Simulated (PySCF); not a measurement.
**Electric field gradients of SMILES C[P+](C)(C)[O-]->[Ag][I], C3H9AgIOP**

Geometry:
| atom | x (Å) | y (Å) | z (Å) |
| --- | --- | --- | --- |
| Ag1 | -1.141 | -0.694 | -2.736 |
| O2 | -1.293 | -0.907 | -0.590 |
| P3 | -0.244 | -0.191 | 0.259 |
| C4 | 1.433 | -0.765 | -0.086 |
| C5 | -0.558 | -0.482 | 2.011 |
| C6 | -0.246 | 1.596 | 0.002 |
| H7 | 2.173 | -0.271 | 0.561 |
| H8 | 1.671 | -0.556 | -1.140 |
| H9 | 1.473 | -1.853 | 0.071 |
| H10 | -0.551 | -1.566 | 2.193 |
| H11 | 0.197 | 0.005 | 2.643 |
| H12 | -1.556 | -0.094 | 2.261 |
| H13 | -0.019 | 1.802 | -1.055 |
| H14 | -1.251 | 1.985 | 0.224 |
| H15 | 0.494 | 2.098 | 0.641 |
| I16 | -0.617 | -0.141 | -5.193 |

Calculated values (PySCF 2.14 with density-fitted X2C routines): field gradients with picture change, PBE0/pcSseg-1 (x2c-TZVPall-2c with s functions decontracted on Ag, x2c-TZVPall-2c with s functions decontracted on I, pcSseg-1 with s functions decontracted on P), two-component X2C with spin–orbit coupling (screened-nuclear two-electron part), isolated molecule, finite nuclei, PBE0-D3(BJ)/def2-SVP geometry.

Quadrupole moments (barn): 127I -0.696, 17O -0.02558.

**Question.** Give Vzz, the asymmetry η and eQq/h.

**Answer.** 
```json
{"nucleus": "127I", "atoms": "I16", "Vzz (au)": "5.336", "η": "0.03", "eQq/h (MHz)": "-872.7"}
{"nucleus": "17O", "atoms": "O2", "Vzz (au)": "1.106", "η": "0.41", "eQq/h (MHz)": "-6.65"}
```

**Question.** Where would the pure NQR of 127I at I16 lie?

**Answer.** I = 5/2 and η near 0: ν(±1/2 ↔ ±3/2) = 3/20 |eQq/h| = 131 MHz and ν(±3/2 ↔ ±5/2) = 262 MHz, for the free molecule; solids mostly lie some per cent lower.

**Question.** What do the heavy atoms' gradients become without picture change?

**Answer.** 
```json
{"atoms": "I16", "with picture change": "5.336", "without": "5.800"}
{"atoms": "Ag1", "with picture change": "-1.791", "without": "-2.149"}
```

Vzz in au. Without picture change the untransformed operator acts on decoupled orbitals, whose amplitude near the nucleus is too large.

Cost: the PySCF run behind this (16 atoms in its input) needed 26 min of wall time on one thread of Arm Neoverse N1, with a peak memory of 2.5 GiB. The host was shared with other jobs, which can slow a run.
